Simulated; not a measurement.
No III, 100 electrons, occupied as [Rn] 5f13.75 7p0.25 (fractional occupations, a model configuration). Calculated with a radial shooting solver on a logarithmic mesh with Libxc functionals: Dirac Kohn-Sham, PBEsol, spin-unpolarised, spherical densities, point nucleus; open shells fill j = l - 1/2 first.

X-ray form factor f0, the Fourier transform of the density (f0(0) = 100):

| sin(theta)/lambda (1/angstrom) | f0 (electrons) |
|---|---|
| 0.05 | 99.023 |
| 0.1 | 96.322 |
| 0.15 | 92.400 |
| 0.2 | 87.768 |
| 0.25 | 82.859 |
| 0.3 | 77.999 |
| 0.4 | 69.157 |
| 0.5 | 61.830 |
| 0.6 | 55.850 |
| 0.8 | 46.755 |
| 1 | 40.137 |
| 1.25 | 33.886 |
| 1.5 | 28.870 |
| 2 | 21.150 |

Cost: the calculation behind this took 0.23 s of wall time on one thread (processor not recorded).
